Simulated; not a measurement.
Species: the radium ion Ra5+. Configuration: [Hg] 6p3. All-electron calculation, scalar-relativistic Kohn-Sham, BLYP, spin-polarised, spherical densities, finite nucleus; open shells are filled with parallel spins first (spin-orbit coupling, left out, can overturn this in heavy ions); Fermi nuclear charge, rms radius 5.7211 fm. Program: a radial shooting solver on a logarithmic mesh with Libxc functionals.

Normalised radial functions P(r) = r R(r), r in bohr:

```
   r/bohr * 6s up (the largest magnitude, 0.94, reaches the edge; | marks zero)
 0.001195                             | *
 0.001594                             | *
 0.002143                             |  *
 0.002882                             |  *
 0.003874                             |  *
 0.005168                             |  *
 0.006948                             |  *
 0.009341                             |  *
  0.01246                             | *
  0.01675                             *
  0.02252                           * |
  0.03004                         *   |
  0.04038                        *    |
  0.05429                          *  |
    0.073                             |*
  0.09736                             |     *
   0.1309                             |      *
    0.176                             *
   0.2347                    *        |
   0.3156                     *       |
   0.4243                             |    *
   0.5659                             |              *
   0.7608                             |       *
    1.023                *            |
    1.375  *                          |
    1.834     *                       |
    2.466                 *           |
    3.316                          *  |
    4.422                             *
    5.946                             *
```

6s up: eigenvalue -82.982 eV, 5 radial nodes at r = 0.0166, 0.0678, 0.174, 0.386, 0.855 bohr, <r> = 1.60 bohr, 90 % of the charge inside 2.25 bohr.

The run behind this took 0.31 s (wall time) on one thread (processor not recorded).
